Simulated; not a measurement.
Neutral plutonium, 94 electrons, occupied as [Rn] 5f6 6d2 (not the ground configuration).

Calculated with a radial shooting solver on a logarithmic mesh with Libxc functionals: Dirac Kohn-Sham, PBE, spin-unpolarised, spherical densities, point nucleus; open shells fill j = l - 1/2 first.

Energy parts (eV):
part                       energy
total                  -807959.60
kinetic                1004111.28
electron-nucleus      -2099157.66
Hartree                 300654.04
exchange-correlation    -13567.25

Orbitals (lengths in bohr, moments of r in powers of bohr; <r^-3> diverges for s and p1/2):
| orbital | occ. | eigenvalue (eV) | <r> | <r^-3> | <r^2> | small-component weight |
|---|---|---|---|---|---|---|
| 1s1/2 | 2 | -122101.3 | 0.01320 | - | 0.0002456 | 1.34e-01 |
| 2s1/2 | 2 | -22986.37 | 0.05462 | - | 0.003608 | 3.18e-02 |
| 2p1/2 | 2 | -22172.14 | 0.04412 | - | 0.002476 | 3.19e-02 |
| 2p3/2 | 4 | -17907.05 | 0.05464 | 38220 | 0.003640 | 2.67e-02 |
| 3s1/2 | 2 | -5839.541 | 0.1424 | - | 0.02336 | 1.09e-02 |
| 3p1/2 | 2 | -5470.994 | 0.1336 | - | 0.02096 | 1.09e-02 |
| 3p3/2 | 4 | -4482.577 | 0.1525 | 9568 | 0.02706 | 9.36e-03 |
| 3d3/2 | 4 | -3907.120 | 0.1313 | 1707 | 0.02024 | 9.26e-03 |
| 3d5/2 | 6 | -3709.190 | 0.1369 | 1297 | 0.02186 | 8.88e-03 |
| 4s1/2 | 2 | -1503.984 | 0.3089 | - | 0.1079 | 4.00e-03 |
| 4p1/2 | 2 | -1337.162 | 0.3069 | - | 0.1074 | 3.90e-03 |
| 4p3/2 | 4 | -1076.668 | 0.3440 | 2554 | 0.1344 | 3.31e-03 |
| 4d3/2 | 4 | -813.5142 | 0.3398 | 429.4 | 0.1331 | 3.10e-03 |
| 4d5/2 | 6 | -765.9796 | 0.3508 | 317.2 | 0.1415 | 2.96e-03 |
| 4f5/2 | 6 | -419.7947 | 0.3380 | 79.37 | 0.1335 | 2.62e-03 |
| 4f7/2 | 8 | -407.1770 | 0.3433 | 74.07 | 0.1376 | 2.56e-03 |
| 5s1/2 | 2 | -334.0972 | 0.6398 | - | 0.4578 | 1.31e-03 |
| 5p1/2 | 2 | -268.4030 | 0.6642 | - | 0.4955 | 1.21e-03 |
| 5p3/2 | 4 | -205.2145 | 0.7437 | 616.8 | 0.6209 | 1.01e-03 |
| 5d3/2 | 4 | -109.5152 | 0.8284 | 86.39 | 0.7797 | 8.08e-04 |
| 5d5/2 | 6 | -100.1321 | 0.8566 | 62.82 | 0.8338 | 7.62e-04 |
| 6s1/2 | 2 | -47.3552 | 1.423 | - | 2.266 | 3.12e-04 |
| 6p1/2 | 2 | -28.5861 | 1.602 | - | 2.896 | 2.45e-04 |
| 6p3/2 | 4 | -18.8745 | 1.872 | 88.50 | 3.970 | 1.78e-04 |
| 5f5/2 | 6 | -1.1037 | 1.467 | 6.595 | 2.918 | 3.25e-04 |
| 6d3/2 | 2 | -1.0550 | 3.989 | 3.228 | 20.56 | 4.27e-05 |
| 6d5/2 | 0 | -0.7430 | 4.589 | 1.878 | 27.61 | 3.28e-05 |
| 5f7/2 | 0 | -0.1309 | 1.615 | 5.758 | 3.993 | 2.99e-04 |

The highest occupied level is 6d3/2 at -1.055 eV. The density falls to 0.001 e/bohr^3 at r = 4.90 bohr. Summed over all electrons, <r^2> = 102.0 bohr^2, which gives a Langevin (diamagnetic) susceptibility term of -80.8 x 10^-6 cm^3/mol.

Run time: the run behind this took 0.29 s on one thread of Arm Neoverse V2. The host was shared, so the time is rough.
